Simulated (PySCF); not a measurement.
C4H6F2. Atoms are numbered in the order given.

```xyz
12

C      0.0000     1.2856    -1.4013
C      0.0000     0.0000    -0.6347
C      0.0000    -1.2856    -1.4013
C      0.0000     0.0000     0.6961
F      0.0000    -1.0782     1.4530
F      0.0000     1.0782     1.4530
H      0.8856     1.3476    -2.0558
H      0.0000     2.1630    -0.7419
H     -0.8856     1.3476    -2.0558
H      0.0000    -2.1630    -0.7419
H     -0.8856    -1.3476    -2.0558
H      0.8856    -1.3476    -2.0558
```
Charge 0, spin multiplicity 1.

Coordinates come from a PBE0-D3(BJ)/def2-SVP optimisation.

Vertical ionisation energy (IE) and electron affinity (EA) in eV. Rows of orbital energies are one-electron estimates. Where ΔSCF, EOM or ADC give a negative EA the extra electron is unbound and the value depends on the basis.

```csv
level,IE,EA
"−ε(HOMO), −ε(LUMO), M06-2X/def2-TZVP (PySCF)",8.12,-1.78
"−ε(HOMO), −ε(LUMO), PBE/def2-TZVP (PySCF)",…,…
```

Complete the blanks. (Estimate from the structure and the level; the computed values follow.)


- −ε(HOMO), −ε(LUMO), PBE/def2-TZVP (PySCF), IE: 5.57
- −ε(HOMO), −ε(LUMO), PBE/def2-TZVP (PySCF), EA: 0.06
